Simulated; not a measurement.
C3H5Br (`C/C=C/Br`). Total charge 0; spin multiplicity 1.

Z-matrix (Å, degrees):
```
C
C 1 1.490
H 1 1.094 2 110.7
H 1 1.091 2 111.7 3 -120.8
H 1 1.094 2 110.7 3 118.4
C 2 1.322 1 123.3 3 121.1
H 2 1.086 1 117.5 3 -58.9
Br 6 1.882 2 123.3 1 180.0
H 6 1.083 2 123.9 1 0.1
```

Problem. What are the harmonic wavenumbers in cm⁻¹ at PBE0-D4/def2-TZVP (finite differences of forces, unscaled)? (Best estimate.)

Solution. The program gave: 199, 223, 235, 360, 740, 774, 962, 967, 1063, 1114, 1245, 1316, 1403, 1469, 1477, 1711, 3042, 3100, 3133, 3178, 3217.

Problem. Is this a minimum?

Solution. Yes, all 21 modes are real.

Problem. Give the ideal-gas thermochemistry at 298.15 K and 1 bar (rigid rotor, harmonic oscillator; point group Cs, symmetry number 1).

Solution. Zero-point energy 185.0 kJ/mol; H(298) − E = 201.0 kJ/mol; entropy 308.5 J/(mol·K), of which translation 168.7, rotation 106.4, vibration 33.4; G(298) − E = 109.0 kJ/mol.

Wall-clock times of runs on this molecule (9 atoms): PBE0-D4/def2-TZVP relaxation, 17 s; PBE0-D4/def2-TZVP vibrational analysis, 90 s. They ran on 4 threads of Arm Neoverse V1. The hosts were shared with other jobs. The program was a development build.
